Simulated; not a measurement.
Results of a calculation; reference values are marked as such.
Fl, 114 electrons, occupied as [Rn] 5f14 6d10 7s2 7p2 (a chosen configuration; the ground configuration is not known). Level of theory: Dirac Kohn-Sham, PW91, spin-unpolarised, spherical densities, point nucleus; open shells fill j = l - 1/2 first (a radial shooting solver on a logarithmic mesh with Libxc functionals).

Radial electron density D(r) = 4 pi r^2 rho(r):

r (bohr)  D(r) (e/bohr)
0.001197          104.4
0.001661          134.7
0.002325          167.5
0.003227          195.7
0.004516          212.5
0.006268          210.3
0.008772          191.4
0.01227           175.0
0.01704           186.4
0.02384           221.2
0.0331            228.7
0.04632           197.4
0.0643            207.5
0.08998           236.2
0.1249            182.7
0.1748            176.0
0.2446            166.0
0.3395            87.16
0.4751            78.94
0.6595            57.23
0.9229            29.83
1.281             16.93
1.793             8.504
2.489             3.352
3.483            0.8710
4.873            0.1461
6.765           0.01646
9.467         0.0006137

D(r) has 5 maxima, at r = 0.00513, 0.0296, 0.0864, 0.205, 0.471 bohr, and minima at 0.0130, 0.0522, 0.149, 0.402 bohr, inside which lie 2.29, 10.49, 30.25, 63.76 electrons.

Timing: the run behind this took 0.33 s on one thread (processor not recorded).
